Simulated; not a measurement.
Neutral fluorine, 9 electrons, occupied as [He] 2p5 3s2 (not the ground configuration).

Method: Dirac Kohn-Sham, PBE, spin-unpolarised, spherical densities, finite nucleus; open shells fill j = l - 1/2 first; Fermi nuclear charge, rms radius 2.8976 fm; computed with a radial shooting solver on a logarithmic mesh with Libxc functionals.

Energy parts (eV):
| part | energy |
|---|---|
| total | -2638.004 |
| kinetic | 2636.947 |
| electron-nucleus | -6182.973 |
| Hartree | 1161.653 |
| exchange-correlation | -253.631 |

Orbitals (lengths in bohr, moments of r in powers of bohr; r(90%) holds 90 % of the orbital's charge):
| orbital | occ. | eigenvalue (eV) | <r> | r(90%) | <r^4> | <1/r> |
|---|---|---|---|---|---|---|
| 1s1/2 | 2 | -691.3388 | 0.1761 | 0.315 | 0.004585 | 8.640 |
| 2s1/2 | 0 | -50.6132 | 0.9286 | 1.47 | 1.990 | 1.568 |
| 2p1/2 | 2 | -31.5570 | 0.9174 | 1.55 | 2.582 | 1.449 |
| 2p3/2 | 3 | -31.4736 | 0.9189 | 1.55 | 2.597 | 1.446 |
| 3s1/2 | 2 | -4.0859 | 3.662 | 5.56 | 409.5 | 0.3653 |
| 3p1/2 | 0 | -1.5886 | 4.769 | 7.47 | 1339 | 0.2781 |
| 3p3/2 | 0 | -1.5849 | 4.774 | 7.48 | 1344 | 0.2778 |

The highest occupied level is 3s1/2 at -4.086 eV. The configuration is held as typed, so some empty levels lie below it. The electron density at the nucleus is 443.9 e/bohr^3. The density falls to 0.001 e/bohr^3 at r = 4.86 bohr.

Run time: the run behind this took 0.05 s on one thread (processor not recorded).
